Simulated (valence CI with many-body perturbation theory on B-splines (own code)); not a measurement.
# Hs77+: fill in the table

Calculated by valence CI with perturbative core correlation (CI+MBPT): three valence electrons over a frozen Dirac-Fock core [Ar] 3d10, radial functions for each j: 11 s, 11 p, 9 d, 7 f, 5 g, 2 h, 1 i, with the one-electron correlation potential Σ1 (screened to all orders), the two-electron term Σ2, the three-electron term Σ3, Breit, model QED; selected single and double excitations, second order for the rest (own B-spline code, finite nucleus).

The last digits are not significant, and no measured levels were compared; by estimate large intervals hold to a few tenths of a per cent, small ones and those within an open d or f shell to about a per cent.

```tsv
Level	E (eV)
(4s^2 4p1/2) J=1/2	0.0
(4s 4p1/2^2) J=1/2	199.2
(4s^2 4p3/2) J=3/2	777.6
(4s 4p1/2 4p3/2) J=3/2 [a]	951.5
(4s 4p1/2 4p3/2) J=5/2	?
(4s 4p1/2 4p3/2) J=3/2 [b]	?
(4s 4p1/2 4p3/2) J=1/2	988.9
(4s^2 4d3/2) J=3/2	1069.9
(4p1/2^2 4p3/2) J=3/2	?
(4s^2 4d5/2) J=5/2	1211.2
(4s 4p1/2 4d3/2) J=3/2 [a]	1228.7
(4s 4p1/2 4d3/2) J=5/2	1243.8
(4s 4p1/2 4d3/2) J=1/2	?
(4s 4p1/2 4d3/2) J=3/2 [b]	?
(4s 4p1/2 4d5/2) J=5/2 [a]	?
(4s 4p1/2 4d5/2) J=7/2	1399.3
(4s 4p1/2 4d5/2) J=5/2 [b]	1409.0
(4s 4p1/2 4d5/2) J=3/2	1411.5
(4p1/2^2 4d3/2) J=3/2	1455.9
(4s^2 4f5/2) J=5/2	1503.2
```

Levels are named by their leading jj configuration (3d3/2^4 stands for four electrons in 3d with j = 3/2), which in mixed levels can hold well under half, so a name can repeat and another be missing. Letters in brackets count levels of one name in rising energy.

**Question.** The levels stand in rising order. What does the calculation give for the missing energies?

**Answer.** (4s 4p1/2 4p3/2) J=5/2 967.0; (4s 4p1/2 4p3/2) J=3/2 [b] 985.8; (4p1/2^2 4p3/2) J=3/2 1184.0; (4s 4p1/2 4d3/2) J=1/2 1266.0; (4s 4p1/2 4d3/2) J=3/2 [b] 1270.9; (4s 4p1/2 4d5/2) J=5/2 [a] 1386.8.

Cost: the calculation behind this took 1.9 min of wall time on one thread of Arm Neoverse V1. The host was shared with other jobs, which can slow a run.
